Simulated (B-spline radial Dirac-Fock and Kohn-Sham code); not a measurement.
## Magnetic form factor of the 5d shell of Np²⁰⁺

System: Np²⁰⁺, configuration [Xe] 4f14 5d5.

These are calculated numbers from a B-spline atomic structure program; the model is relativistic Hartree-Fock (Dirac-Fock) wave functions, averaged over the configuration. ⟨j_K⟩ is the integral of the 5d radial density with the spherical Bessel function j_K(4πsr), s = sin θ/λ.

```
s (Å⁻¹)     ⟨j0⟩     ⟨j2⟩    ⟨j4⟩
      0   1.0000   0.0000  0.0000
   0.05   0.9876   0.0049  0.0000
    0.1   0.9512   0.0194  0.0001
   0.15   0.8930   0.0420  0.0006
    0.2   0.8165   0.0708  0.0019
   0.25   0.7261   0.1034  0.0045
    0.3   0.6269   0.1371  0.0086
   0.35   0.5240   0.1692  0.0148
    0.4   0.4222   0.1975  0.0230
   0.45   0.3258   0.2200  0.0333
    0.5   0.2382   0.2355  0.0454
    0.6   0.0984   0.2431  0.0727
    0.7   0.0108   0.2221  0.0998
    0.8  -0.0294   0.1809  0.1212
    0.9  -0.0346   0.1308  0.1329
      1  -0.0194   0.0819  0.1335
    1.1   0.0037   0.0413  0.1239
    1.2   0.0257   0.0125  0.1068
    1.4   0.0502  -0.0109  0.0633
    1.6   0.0477  -0.0047  0.0254
```

Radial moments of the shell: ⟨r²⟩ = 0.6766, ⟨r⁴⟩ = 0.6428, ⟨r⁶⟩ = 0.7923 in powers of bohr.
